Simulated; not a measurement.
Species: Np16+. Configuration: [Xe] 4f14 5d9 (the NIST ground configuration).

Method: Dirac Kohn-Sham, relativistic LDA (MacDonald-Vosko exchange, VWN5 correlation), spin-unpolarised, spherical densities, finite nucleus; open shells fill j = l - 1/2 first; Fermi nuclear charge, rms radius 5.7436 fm; computed with a radial shooting solver on a logarithmic mesh with Libxc functionals.

Energy parts (hartree):
| part | energy |
|---|---|
| total | -28701.5016 |
| kinetic | 35141.4370 |
| electron-nucleus | -73305.0222 |
| Hartree | 9853.7237 |
| exchange-correlation | -391.6401 |

Orbitals (lengths in bohr, moments of r in powers of bohr; r(max) is where P^2 peaks):
| orbital | occ. | eigenvalue (hartree) | r(max) | <r^2> | <r^4> | <r> |
|---|---|---|---|---|---|---|
| 1s1/2 | 2 | -4339.892 | 0.008023 | 0.0002568 | 1.889e-07 | 0.01351 |
| 2s1/2 | 2 | -823.4930 | 0.04802 | 0.003772 | 0.00002545 | 0.05589 |
| 2p1/2 | 2 | -795.9054 | 0.03416 | 0.002591 | 0.00001448 | 0.04517 |
| 2p3/2 | 4 | -649.8426 | 0.04318 | 0.003751 | 0.00002765 | 0.05547 |
| 3s1/2 | 2 | -216.8315 | 0.1355 | 0.02436 | 0.0009018 | 0.1454 |
| 3p1/2 | 2 | -204.0588 | 0.1252 | 0.02183 | 0.0007611 | 0.1364 |
| 3p3/2 | 4 | -170.2532 | 0.1431 | 0.02791 | 0.001219 | 0.1549 |
| 3d3/2 | 4 | -149.7564 | 0.1098 | 0.02088 | 0.0007669 | 0.1334 |
| 3d5/2 | 6 | -142.8885 | 0.1146 | 0.02250 | 0.0008776 | 0.1389 |
| 4s1/2 | 2 | -63.46734 | 0.3009 | 0.1124 | 0.01811 | 0.3154 |
| 4p1/2 | 2 | -57.64524 | 0.2965 | 0.1118 | 0.01832 | 0.3132 |
| 4p3/2 | 4 | -48.73875 | 0.3311 | 0.1389 | 0.02807 | 0.3497 |
| 4d3/2 | 4 | -39.37936 | 0.3182 | 0.1374 | 0.02904 | 0.3453 |
| 4d5/2 | 6 | -37.73207 | 0.3281 | 0.1459 | 0.03264 | 0.3562 |
| 4f5/2 | 6 | -25.37205 | 0.2774 | 0.1375 | 0.03335 | 0.3430 |
| 4f7/2 | 8 | -24.93435 | 0.2817 | 0.1416 | 0.03527 | 0.3483 |
| 5s1/2 | 2 | -22.09534 | 0.6193 | 0.4654 | 0.3002 | 0.6457 |
| 5p1/2 | 2 | -19.76226 | 0.6347 | 0.4984 | 0.3486 | 0.6669 |
| 5p3/2 | 4 | -17.49252 | 0.7029 | 0.6072 | 0.5142 | 0.7368 |
| 5d3/2 | 4 | -13.95888 | 0.7480 | 0.7161 | 0.7339 | 0.7975 |
| 5d5/2 | 5 | -13.58820 | 0.7686 | 0.7534 | 0.8101 | 0.8183 |
| 6s1/2 | 0 | -10.52623 | 1.195 | 1.615 | 3.481 | 1.207 |
| 6p1/2 | 0 | -9.59758 | 1.252 | 1.778 | 4.241 | 1.266 |
| 6p3/2 | 0 | -8.85667 | 1.360 | 2.068 | 5.718 | 1.365 |

The highest occupied level is 5d5/2 at -369.75 eV. For comparison, the ionisation energy in NIST's Atomic Spectra Database is 382 eV (theoretical). In exact Kohn-Sham theory the highest level is minus the ionisation energy; the functional's error, spin-orbit coupling or QED terms that a run lacks, the filling of open shells and the uncertainty of a tabulated value can all part the two. The density falls to 0.001 e/bohr^3 at r = 1.92 bohr.

Beside tabulated values, note that spin-unpolarised runs miss the spin-polarisation part of the exchange energy of open shells.

The run behind this took 0.15 s of wall time on one thread (processor not recorded).
